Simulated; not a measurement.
The lawrencium ion Lr+, 102 electrons, occupied as [Rn] 5f14 7s2 (the NIST ground configuration). Method: Dirac Kohn-Sham, LDA (Slater exchange, Perdew-Wang correlation), spin-unpolarised, spherical densities, point nucleus; computed with a radial shooting solver on a logarithmic mesh with Libxc functionals.

Normalised radial functions P(r) = r R(r) (large component), r in bohr:

r,6p1/2,6p3/2
0.001473,0.0312,0.0037
0.002013,0.0406,0.0064
0.002772,0.0535,0.0111
0.003787,0.0706,0.0188
0.005215,0.0938,0.0315
0.007124,0.1224,0.0506
0.009811,0.1566,0.0788
0.0134,0.1887,0.1144
0.01831,0.2064,0.1520
0.02522,0.1854,0.1760
0.03445,0.0999,0.1563
0.04744,-0.0606,0.0615
0.06481,-0.2298,-0.0967
0.08925,-0.2691,-0.2304
0.1219,-0.0522,-0.1751
0.1666,0.2934,0.1029
0.2294,0.3438,0.3301
0.3134,-0.1180,0.1213
0.4316,-0.5553,-0.3657
0.5896,-0.2329,-0.4174
0.812,0.6026,0.1849
1.109,1.0392,0.7975
1.515,0.8447,0.9127
2.087,0.4060,0.6062
2.851,0.1201,0.2587
3.926,0.0185,0.0642
5.364,0.0014,0.0086
7.387,0.0000,0.0004
10.09,0.0000,0.0000

6p1/2: eigenvalue -52.640 eV, 4 radial nodes at r = 0.0426, 0.128, 0.294, 0.648 bohr, <r> = 1.30 bohr, 90 % of the charge inside 1.88 bohr. 6p3/2: eigenvalue -34.034 eV, 4 radial nodes at r = 0.0541, 0.151, 0.340, 0.750 bohr, <r> = 1.59 bohr, 90 % of the charge inside 2.31 bohr.

The run behind this took 0.23 s (wall time) on one thread (processor not recorded).
